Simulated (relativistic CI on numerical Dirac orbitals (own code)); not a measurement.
**What each ingredient does to the levels of Ts CVI**

Base calculation: Dirac-Coulomb-Breit CI, separate exchange-only KLI orbitals for each configuration, a model potential for QED, unscaled Slater integrals.

Configuration list (outside the closed core [Ne]): 3s2, 3s 3p, 3p2, 3s 3d, 3d2, 3p 3d, 3p 4s, 3s 4s, 3d 4s, 3s 4p, 3s 4d, 3s 4f, 3s 5s, 3s 5p, 4s2, 3s 5d, 3s 5f, 3s 5g, 3s 6s, 3s 6p, 3s 6d. Levels of other configurations are missing.

Variants: (1) P86 correlation estimate; (2) QED terms removed. Shifts of the energy above 3s2 1S_0, in eV, for the lowest level and the first level of each name with at least 55 % of one term (blank where a level changes its place among those of its configuration and J or its character, or is not in the variant):

| Level | Base | Δ(1) | Δ(2) |
| --- | --- | --- | --- |
| 3s2 1S_0 | 0.00 | 0.00 | 0.00 |
| 3s 3p 3P°_0 | 262.40 | +0.04 | +20.82 |
| 3s 3p 3P°_1 | 293.54 | +0.04 | +20.84 |
| 3p2 3P_0 | 634.62 | +0.09 | +41.54 |
| 3s 3p 3P°_2 | 4218.40 | +0.04 | +22.67 |
| 3s 3p 1P°_1 | 4283.98 | +0.04 | +22.77 |
| 3p2 3P_1 | 4556.36 | +0.09 | +43.68 |
| 3s 3d 3D_1 | 4597.76 | +0.04 | +30.86 |
| 3p 3d 3F°_2 | 4875.16 | +0.09 | +51.90 |
| 3s 3d 3D_3 | 5271.93 | +0.04 | +29.61 |
| 3s 3d 1D_2 | 5303.52 | +0.04 | +29.69 |
| 3p2 3P_2 | 8524.30 | +0.09 | +45.73 |
| 3p2 1S_0 | 8561.20 | +0.09 | +45.76 |
| 3p 3d 3P°_0 | 8883.19 | +0.09 | +53.85 |

At this charge energies of transitions that change n are usually good to better than 1 %, and those within a shell (Δn = 0) to a few per cent.

Ionisation energy from the two ground configurations alone: base 22769.8 eV; QED terms removed 22801.1 eV.

LS names give the leading component of a level, which can be under half, so a name can repeat, a term be missing and a line seem to break the LS rules.

Cost: 3 timed runs behind this took 0.88 to 3.4 s of wall time each, on one thread (processor not recorded).
